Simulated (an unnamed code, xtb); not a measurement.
One start relaxed at several levels (xtb for GFN2-xTB, else the unnamed code in def2-TZVP with def2 ECPs; the unnamed code runs restricted): MoO2Cl2, start shape: seesaw, trans O/O.

```xyz
5

Mo     0.4599    -0.2801     0.0600
O      1.1075     1.0926     1.5049
O     -0.1877    -1.6529    -1.3849
Cl     0.3169     1.7131    -1.7696
Cl    -1.6968    -0.8726     1.5895
```
Charge 0, spin multiplicity 1.

Bonds are judged by distance (1.2 times the sum of covalent radii, 1.32 for bridging hydrogen, 1.5 where pieces are held stiffly; atoms across a flat four-ring of two O, N, S or halogen bridges, and doubly bridged s-block atoms, are not joined).

```
level         first stationary point  lowering from it (kcal/mol)          final structure  point group  Cl–Mo bonds (Å)  Mo–O bonds (Å)  lowest mode (cm⁻¹)  rough cost (core-s, shared machine)
------------  ----------------------  ---------------------------  -----------------------  -----------  ---------------  --------------  ------------------  -----------------------------------
GFN2-xTB                     minimum                          0.0  same bonds, tetrahedral          C2v            2.146           1.635                 121                                    -
PBE                          minimum                          0.0  same bonds, tetrahedral          C2v            2.256           1.690                 115                                   90
B3LYP (VWN5)                 minimum                          0.0  same bonds, tetrahedral          C2v            2.262           1.677                 119                                  100
```
